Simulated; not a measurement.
Isolated molecules relaxed with PBE0-D4/def2-TZVP; ΔE leaves out vibrations. CCSD(T)/CBS adds triple-zeta CCSD(T) − MP2 to the extrapolated MP2 energy (def2 sets, frozen cores). This one scheme is used for every species. Functionals use def2-TZVPP. One conformer a species, not always the lowest.

Consider the formal hydrolysis of a B–N bond: `NB1BC1` + H₂O → `OB1BC1` + NH₃.

`NB1BC1`:

```xyz
9

N     0.410    0.629    1.480
B     0.356    0.334    0.133
B     0.346    0.206   -1.416
C    -0.670   -0.659   -0.740
H     0.824    1.480    1.817
H     0.087    0.014    2.208
H     0.957    0.003   -2.412
H    -1.412   -0.335   -0.002
H    -0.897   -1.672   -1.069
```

H₂O:

```xyz
3

O     0.014    0.388   -0.020
H    -0.037   -0.231   -0.750
H     0.023   -0.157    0.770
```

`OB1BC1`:

```xyz
8

O     1.110    1.503   -0.085
B     0.223    0.568    0.279
B    -0.873   -0.421    0.704
C    -0.161   -0.838   -0.537
H     0.947    2.355    0.329
H    -1.438   -1.091    1.498
H    -0.050   -1.875   -0.848
H     0.242   -0.201   -1.338
```

NH₃:

```xyz
4

N     0.177    0.158   -0.152
H     0.551   -0.767    0.021
H    -0.015    0.575    0.750
H    -0.713    0.035   -0.619
```

```tsv
level	ΔE (kJ/mol)
PBE0-D4	-10.8
r2SCAN0-D4	-13.9
ωB97M-V	-13.7
BHLYP	-12.6
```

Q: What does CCSD(T)/CBS give? (Estimate.)

A: Computed: -11.0 kJ/mol. The listed levels differ from it by 0.2, -2.9, -2.7, -1.6 kJ/mol.

Largest T1 diagnostic among the species: 0.013.

From BLYP to BHLYP (50 % exact exchange), in def2-TZVPP and without D4, ΔE moves by +3.4 kJ/mol. Leaving LDA and LC-ωPBE aside and taking each functional with its dispersion term where it has one, the values, not all of them listed here, spread over 8.5 kJ/mol, from B97M-V to PBE0-D4. At CCSD(T), def2-SVP lies −9.6 kJ/mol from the extrapolated value and def2-TZVPP −2.5 kJ/mol.

CCSD(T)/CBS has its own doubt, a few kJ/mol and more with outer-core shells, so smaller differences from it don't rank the levels.

Wall-clock times of runs on species here (3 to 9 atoms): CCSD(T)/def2-SVP single point (4 runs), 0.15 to 2.5 s each; LC-wPBE/def2-TZVPP single point (3 runs), 0.75 to 2.5 s each; r2SCAN0-D4/def2-TZVPP single point (4 runs), 0.4 to 4.6 s each; wB97M-V/def2-TZVPP single point (4 runs), 0.55 to 10 s each; PBE0-D4/def2-TZVP relaxation (4 runs), 0.8 to 22 s each; PBE0-D4/def2-TZVP vibrational analysis (4 runs), 0.8 to 94 s each. They ran on 2 threads of various AMD EPYC and Arm Neoverse processors (where recorded). Some hosts were shared with other jobs. The program was a development build.
